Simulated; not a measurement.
`COB(N)OC` and `COB(N)Br` differ in one atom or group.

PBE0-D4/def2-TZVP geometries, multiplicity 1. Each molecule was computed in one conformer, which needn't be the lowest.

Scalar relativity is left out up to krypton.

```csv
property,`COB(N)OC`
HOMO–LUMO gap (B3LYP/def2-TZVPP) / eV,7.66
HOMO energy (PBE/def2-TZVPP) / eV,-5.84
HOMO–LUMO gap (PBE/def2-TZVPP) / eV,5.97
LUMO energy (ωB97M-V/def2-TZVPP) / eV,2.23
size of the dipole moment (B3LYP/def2-TZVPP) / D,1.66
HOMO energy (PBE0/def2-TZVPP) / eV,-7.32
```

What does the change do to each property? (An estimate is asked.)

The calculation gave: 
```csv
property,`COB(N)Br`,shift
HOMO–LUMO gap (B3LYP/def2-TZVPP) / eV,8.05,0.39
HOMO energy (PBE/def2-TZVPP) / eV,-6.35,-0.51
HOMO–LUMO gap (PBE/def2-TZVPP) / eV,6.44,0.47
LUMO energy (ωB97M-V/def2-TZVPP) / eV,2.19,-0.04
size of the dipole moment (B3LYP/def2-TZVPP) / D,1.45,-0.21
HOMO energy (PBE0/def2-TZVPP) / eV,-7.76,-0.44
```

Dipoles are sizes alone; their direction can turn.

B3LYP here is the variant with VWN-RPA as its local correlation; programs differ in this.

Spin–orbit coupling is left out; it splits and shifts lone-pair levels of the heavy atoms by tenths of an eV.

Positive LUMOs are unbound, so they and the gaps depend on the basis.

Wall times of runs on species here (10 to 14 atoms): PBE0-D4/def2-TZVPP single point (2 runs), 2 to 4.9 s each on 2 to 8 threads; PBE0-D4/def2-TZVP vibrational analysis, 2.2 min on 8 threads. They ran on AMD EPYC 7R13 or Arm Neoverse V1. The hosts were shared, so the times are rough. The program was a development build.
